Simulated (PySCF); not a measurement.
Level of theory: PBE-D3(BJ)/def2-TZVP // BP86-D3(BJ)/def2-SVP (PySCF 2.14.0). Gas-phase values, no solvent. One relaxed conformer stands for a flexible species; it need not be the lowest. 

Reference species: [Zn(OCH3)(SH)] (neutral, multiplicity 1).

```yaml
mean_distance_from_the_central_atom_to_its_bonded_neighbours: 1.979 Å
charge on the central atom (Mulliken): 0.39 e
charge on the central atom (meta-Löwdin): 1.14 e
HOMO: -6.05 eV
```

Changed species: [Zn(OCH3)(NH2)] (Y = NH2; the reference has Y = SH).

Q: Give the shifts of the mean distance from the central atom to its bonded neighbours, charge on the central atom (Mulliken), charge on the central atom (meta-Löwdin) and HOMO.

A: the mean distance from the central atom to its bonded neighbours drops by 0.173 Å, to 1.806 Å; the charge on the central atom (Mulliken) hardly moves; the charge on the central atom (meta-Löwdin) hardly moves; the HOMO goes up by 0.25 eV, to -5.80 eV.
